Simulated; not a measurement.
Z-matrix (Å, degrees):
```
In
O 1 2.0415
H 2 0.9770 1 106.99
O 1 2.0493 2 113.51 3 -0.10
H 4 0.9737 1 112.37 2 -179.88
```
Charge 0, spin multiplicity 2.

The numbers are results of frozen-core CCSD(T)/def2-TZVPP // PBE-D3(BJ)/def2-TZVP, not measurements.

```json
{
  "HF energy": "-340.18048 Ha",
  "MP2 correlation energy": "-0.76019 Ha"
}
```

Problem. Estimate the CCSD correlation energy, the (T) correction, the total energy and the T1 diagnostic.

Solution. 
- CCSD correlation energy: -0.75494 Ha
- (T) correction: -0.02740 Ha
- CCSD(T) total energy: -340.96283 Ha
- T1 diagnostic: 0.022
